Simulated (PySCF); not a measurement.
Assignment exercise: C₅H₁₁FO₃Si

Molfile (atoms numbered from 1):
```
C5H11FO3Si
     RDKit          3D

 21 21  0  0  0  0  0  0  0  0999 V2000
    3.7535    0.2983   -0.3324 C   0  0  0  0  0  0  0  0  0  0  0  0
    2.6220   -0.3503    0.4491 C   0  0  0  0  0  0  0  0  0  0  0  0
    1.4009    0.2116    0.0546 O   0  0  0  0  0  0  0  0  0  0  0  0
   -0.0095    0.1412    0.7971 Si  0  0  1  0  0  4  0  0  0  0  0  0
   -0.8462    1.3639    0.1281 O   0  0  0  0  0  0  0  0  0  0  0  0
   -2.2277    1.2481    0.0048 C   0  0  0  0  0  0  0  0  0  0  0  0
   -2.6206   -0.1103   -0.5713 C   0  0  2  0  0  0  0  0  0  0  0  0
   -3.9896   -0.1569   -0.7207 F   0  0  0  0  0  0  0  0  0  0  0  0
   -2.1803   -1.2535    0.3401 C   0  0  0  0  0  0  0  0  0  0  0  0
   -0.7926   -1.2626    0.4895 O   0  0  0  0  0  0  0  0  0  0  0  0
    4.7044   -0.1405   -0.0435 H   0  0  0  0  0  0  0  0  0  0  0  0
    3.7753    1.3660   -0.1331 H   0  0  0  0  0  0  0  0  0  0  0  0
    3.5983    0.1484   -1.3969 H   0  0  0  0  0  0  0  0  0  0  0  0
    2.7606   -0.1974    1.5246 H   0  0  0  0  0  0  0  0  0  0  0  0
    2.5940   -1.4293    0.2614 H   0  0  0  0  0  0  0  0  0  0  0  0
    0.0607    0.3074    2.2478 H   0  0  0  0  0  0  0  0  0  0  0  0
   -2.5771    2.0462   -0.6579 H   0  0  0  0  0  0  0  0  0  0  0  0
   -2.7079    1.3700    0.9840 H   0  0  0  0  0  0  0  0  0  0  0  0
   -2.1780   -0.2321   -1.5665 H   0  0  0  0  0  0  0  0  0  0  0  0
   -2.6701   -1.1372    1.3151 H   0  0  0  0  0  0  0  0  0  0  0  0
   -2.4790   -2.2139   -0.0915 H   0  0  0  0  0  0  0  0  0  0  0  0
  1  2  1  0
  2  3  1  0
  3  4  1  0
  4  5  1  0
  5  6  1  0
  6  7  1  0
  7  8  1  0
  7  9  1  0
  9 10  1  0
 10  4  1  0
  1 11  1  0
  1 12  1  0
  1 13  1  0
  2 14  1  0
  2 15  1  0
  4 16  1  1
  6 17  1  0
  6 18  1  0
  7 19  1  6
  9 20  1  0
  9 21  1  0
M  END
```

How the numbers were obtained: coordinates at the GFN2-xTB level, GIAO PBE0/pcSseg-1 shieldings, in PySCF 2.14.0 with density-fitted response routines (in vacuum, a single conformation, fast rotation and ring inversion assumed for equivalent nuclei, no relativistic terms).

References, each an isolated molecule treated in the same way: ¹³C (186.93 ppm) and ¹H (31.72 ppm) against TMS.

Q: Assign these signals to the numbered atoms. ¹³C{¹H} NMR (computed): δ 88.2 (CH), 68.7 (CH2), 60.1 (CH2), 20.0 (CH3).

A: 
88.2 → C7, sp3 CH bonded to F: the inductive effect lowers its shielding
68.7 → C6/C9, sp3 CH2 bonded to O: pulled downfield by the heteroatom
60.1 → C2, sp3 CH2 bonded to O
20.0 → C1, methyl carbon: saturated and bonded to C and H only

Q: Assign these signals to the numbered atoms. ¹H NMR (600 MHz, computed): δ 4.76 (m, 1H), 4.52 (m, 2H), 4.50 (s, 1H), 4.08 (m, 2H), 3.95 (q, 2H), 1.28 (t, 3H).

A: 
4.76 → H19, hydrogen on an sp3 CH bonded to F: its carbon carries F, which withdraws density
4.52 → H17/H21, hydrogen on an sp3 CH2 bonded to O: its carbon carries O, hence the downfield position
4.50 → H16, hydrogen on a silicon bonded to 3 O, in a 6-membered ring
4.08 → H18/H20, hydrogen on an sp3 CH2 bonded to O: its carbon carries O, which withdraws density
3.95 → H14/H15, hydrogen on an sp3 CH2 bonded to O
1.28 → H11/H12/H13, hydrogen on a methyl carbon

H17/H21 and H16 lie closer than the usual error of such a calculation, so a measured spectrum could show them in the other order.

Splittings by ¹⁹F in the carbon and heteronuclear signals aren't shown, as no couplings were computed. Shifts are as computed. Against solution values, carbons near 30 ppm lie about +3 ppm off and those near 130 ppm about +5 ppm. Of 1211 compounds with measured shifts, 218 miss one by over three times the rms of a fit or turn the order of signals round; such compounds aren't used in these exercises. Multiplicities follow the n + 1 count of equivalent neighbours, as no J values were calculated; m marks all less simple cases, F and P coupling included.

Time and hardware: the PBE0/pcSseg-1 NMR shielding run behind this (21 atoms in its input) needed 1.9 min of wall time on one thread of Arm Neoverse N1, with a peak memory of 1.1 GiB. The host was shared with other jobs.
